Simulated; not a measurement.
Mean radius of the outermost occupied orbital (bohr) across the periodic table, neutral atoms in their NIST ground configurations, period by period with the f blocks last; some elements are not shown. Calculated with a radial shooting solver on a logarithmic mesh with Libxc functionals: scalar-relativistic Kohn-Sham, r2SCAN, spin-unpolarised, spherical densities, finite nucleus; meta-GGA in the generalised Kohn-Sham scheme; Fermi nuclear charge, rms radius of each element as measured or else 0.836 A^(1/3) + 0.57 fm.

He 0.936(1s)
Li 4.00(2s)  Be 2.62(2s)  B 2.30(2p)  C 1.80(2p)  N 1.48(2p)  O 1.26(2p)  F 1.10(2p)  Ne 0.974(2p)
Mg 3.18(3s)  Al 3.39(3p)  Si 2.77(3p)  P 2.36(3p)  S 2.06(3p)  Cl 1.84(3p)  Ar 1.66(3p)
K 5.20(4s)  Ca 4.08(4s)  Sc 3.76(4s)  Ti 3.54(4s)  V 3.37(4s)  Cr 3.46(4s)  Mn 3.10(4s)  Fe 2.99(4s)  Co 2.89(4s)  Ni 2.80(4s)  Cu 2.95(4s)  Zn 2.65(4s)  Ga 3.33(4p)  Ge 2.85(4p)  As 2.53(4p)  Se 2.28(4p)  Br 2.09(4p)  Kr 1.93(4p)
Rb 5.47(5s)  Sr 4.41(5s)  Zr 3.76(5s)  Nb 3.76(5s)  Mo 3.61(5s)  Tc 3.30(5s)  Ru 3.39(5s)  Rh 3.31(5s)  Pd 1.58(4d)  Ag 3.16(5s)  Cd 2.89(5s)  In 3.66(5p)  Sn 3.21(5p)  Sb 2.89(5p)  Te 2.65(5p)  I 2.46(5p)  Xe 2.30(5p)
Cs 5.96(6s)  Ba 4.89(6s)  Lu 3.69(6s)  Hf 3.48(6s)  Ta 3.31(6s)  W 3.18(6s)  Re 3.07(6s)  Os 2.97(6s)  Ir 2.88(6s)  Pt 2.91(6s)  Au 2.84(6s)  Hg 2.67(6s)  Tl 3.78(6p)  Pb 3.33(6p)  Bi 3.03(6p)  Po 2.80(6p)  At 2.62(6p)  Rn 2.47(6p)
Fr 5.76(7s)  Ra 4.82(7s)  Lr 5.08(7p)  Rf 3.31(7s)  Db 3.14(7s)  Sg 3.00(7s)  Bh 2.88(7s)  Hs 2.77(7s)
La 4.49(6s)  Ce 4.41(6s)  Pr 4.58(6s)  Nd 4.52(6s)  Pm 4.45(6s)  Sm 4.39(6s)  Eu 4.34(6s)  Gd 4.04(6s)  Tb 4.23(6s)  Dy 4.18(6s)  Ho 4.13(6s)  Er 4.08(6s)  Tm 4.03(6s)  Yb 3.98(6s)
Ac 4.40(7s)  Th 4.10(7s)  Pa 4.19(7s)  U 4.12(7s)  Np 4.05(7s)  Pu 4.20(7s)  Am 4.15(7s)  Cm 3.88(7s)  Bk 4.05(7s)  Cf 4.00(7s)  Es 3.95(7s)  Fm 3.91(7s)  Md 3.86(7s)  No 3.82(7s)

Time and hardware: 105 timed runs behind this took 0.04 to 3.5 s of wall time each (median 0.13 s), on one thread (processor not recorded).
